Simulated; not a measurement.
`[SiH3]OBC=S`, relaxed with RKS PBE0-D4/def2-TZVP from a PBE-D4/def2-SVP geometry. The force threshold is 0.005 eV/Å; the program also tests the step.

Total charge 0; spin multiplicity 1.

Start:

```xyz
10

Si   -0.776    0.388    1.725
O     0.274    0.314    0.392
B     0.044   -0.054   -0.901
C     1.263   -0.258   -1.866
S     1.578   -1.861   -1.998
H    -0.389   -0.698    2.684
H    -2.199    0.209    1.272
H    -0.591    1.730    2.366
H    -1.091   -0.281   -1.299
H     1.887    0.510   -2.374
```

```tsv
step	energy (eV)	largest force (eV/Å)	largest move (Å)
1	-22546.3956	0.725	0.000
2	-22546.4477	0.422	0.040
3	-22546.4603	0.083	0.033
4	-22546.4603	0.105	0.009
5	-22546.4609	0.115	0.028
6	-22546.4620	0.048	0.019
7	-22546.4629	0.039	0.025
8	-22546.4635	0.211	0.140
9	-22546.4644	0.140	0.070
10	-22546.4659	0.123	0.113
11	-22546.4668	0.137	0.044
15	-22546.4684	0.187	0.098
19	-22546.4700	0.019	0.042
23	-22546.4708	0.062	0.019
27	-22546.4712	0.007	0.004
31	-22546.4721	0.046	0.051
35	-22546.4728	0.098	0.090
39 (rejected)	-22546.4727	0.184	0.101
43 (rejected)	-22546.4733	0.100	0.047
47	-22546.4736	0.026	0.002
51	-22546.4737	0.018	0.017
55	-22546.4738	0.016	0.017
59	-22546.4738	0.016	0.008
62	-22546.4738	0.003	0.001
```

End:

```xyz
10

Si   -0.791    0.511    1.698
O     0.243    0.243    0.426
B     0.057   -0.315   -0.787
C     1.289   -0.407   -1.757
S     1.180   -1.065   -3.226
H    -0.255   -0.213    2.874
H    -2.151    0.023    1.360
H    -0.812    1.969    1.962
H    -1.016   -0.734   -1.124
H     2.254   -0.012   -1.425
```

It took 100 s on 4 threads of an Intel Xeon 6975P-C on a shared host, with 0.55 GiB of host memory at the peak.
